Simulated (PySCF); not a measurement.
[Eu(HCOO)2]+ at several levels of theory

Computed with PySCF 2.14.0 (density fitting, no spin-orbit coupling) at the geometry relaxed with B3LYP:

```xyz
9
[Eu(HCOO)2]+ (singlet in the valence; each metal's 4f electrons, 6 of them, lie in its core potential, out of spins and levels)
Eu    0.0000    0.0000    0.0000
O     0.7799    0.7799    2.0026
O    -0.7799   -0.7799    2.0026
C     0.0000    0.0000    2.6449
H     0.0000    0.0000    3.7515
O     0.7799   -0.7799   -2.0026
O    -0.7799    0.7799   -2.0026
C     0.0000    0.0000   -2.6449
H     0.0000    0.0000   -3.7515
```

| level | basis | state | HOMO (eV) | gap (eV) | charge on Eu1 (e) | population of f-type functions on Eu1 (polarisation alone where 4f lies in the core) | dipole about the centre of mass (D) | largest force component (eV/Å) |
| --- | --- | --- | --- | --- | --- | --- | --- | --- |
| B3LYP | Eu lcecp-1-SVP with ECP52, O def2-SVP, C def2-SVP, H def2-SVP | singlet | -13.52 | 6.17 | 1.46 | 0.08 | 0.00 | 0.01 |
| wB97X | the same | singlet | -16.19 | 11.38 | 1.56 | 0.08 | 0.00 | 0.29 |
| BLYP | the same | singlet | -12.06 | 4.24 | 1.32 | 0.08 | 0.00 | 0.71 |
| revPBE | the same | singlet | -12.14 | 4.46 | 1.36 | 0.08 | 0.00 | 0.68 |
| B3LYP | Eu lcecp-1-TZVP with ECP52, O def2-TZVP, C def2-TZVP, H def2-TZVP | singlet | -13.48 | 6.18 | 1.74 | 0.10 | 0.00 | 0.40 |

In the lcecp rows the 4f levels are missing from HOMO and gap, and the state counts the valence alone.

Charges are Mulliken's, which hang on the basis. The relaxation used the grid (50, 194), these runs (75, 302) or, all-electron (x2c bases, spin-free X2C Hamiltonian), (99, 590).

What does TPSSh with Eu lcecp-1-SVP with ECP52, O def2-SVP, C def2-SVP, H def2-SVP give here?

state singlet, HOMO (eV) -12.95, gap (eV) 5.72, charge on Eu1 (e) 1.48, population of f-type functions on Eu1 (polarisation alone where 4f lies in the core) 0.08, dipole about the centre of mass (D) 0.00, largest force component (eV/Å) 0.18. Time: 15 s on 2 threads of Arm Neoverse V1 (shared host), from an already converged density.

In the first row's basis the gap widens with exact exchange: 4.2 to 4.5 eV for BLYP, revPBE (none); 5.7 to 6.2 eV for TPSSh, B3LYP (a fixed share); 11.4 eV for wB97X (rising or full at long range).

A frequency check found unstable modes (2, the lowest at -30 cm⁻¹), so the relaxed geometry is a saddle point, or these are noise. An lcecp potential fixes the number of 4f electrons, so in runs with it no electron can move into or out of that shell.
